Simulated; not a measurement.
# Redistribution: C2HF3 + C4H9I → C2F3I + C4H10

Species: C2HF3 (trifluoroethylene) `FC=C(F)F`, singlet; C4H9I (tert-butyl iodide) `CC(C)(C)I`, singlet; C2F3I (trifluoroiodoethylene) `FC(F)=C(F)I`, singlet; C4H10 (isobutane) `CC(C)C`, singlet. The partners trade H for I; both sit on C, so the bond types are kept.

Shapes, held fixed at every level: PBE0-D4/def2-TZVP. Programs: an electronic-structure code. The zero-point and thermal change to 298 K, harmonic and unscaled (PBE0-D4/def2-TZVP), is 0.0 kJ/mol.

| level | kind | ΔH(298 K) (kJ/mol) | less CCSD(T)/def2-TZVPP |
| --- | --- | --- | --- |
| SPW92/def2-TZVPP | LDA | +26.3 | -11.1 |
| PBE-D4/def2-TZVPP | GGA | +25.8 | -11.6 |
| r2SCAN-D4/def2-TZVPP | meta-GGA | +29.7 | -7.7 |
| r2SCAN0-D4/def2-TZVPP | global hybrid | +32.3 | -5.1 |
| wB97X-V/def2-TZVPP | range-separated hybrid | +28.7 | -8.7 |
| CCSD/def2-SVP | coupled cluster or CI | +36.8 | -0.6 |
| CCSD(T)/def2-TZVPP | coupled cluster or CI | +37.4 | 0.0 |

The highest level, CCSD(T)/def2-TZVPP, gives ΔH(298 K) = +37.4 kJ/mol; the levels span +25.8 to +37.4. The column of differences is taken from that level and isn't an error. No measured value is set beside it here. For atoms past krypton def2 sets carry core potentials with scalar relativity. Correlated rows may include outer-core shells of I, which these sets cover unevenly.

Timing: 32 timed runs behind this (inputs of 6 to 14 atoms) took 0.6 s to 2.2 min of wall time each (median 3.4 s), on 2 to 4 threads of AMD EPYC 7R13 or Intel Xeon 6975P-C (where recorded), plus one NVIDIA H100 GPU for 8 of the runs. Some hosts and some GPUs were shared, and the program was a development build.
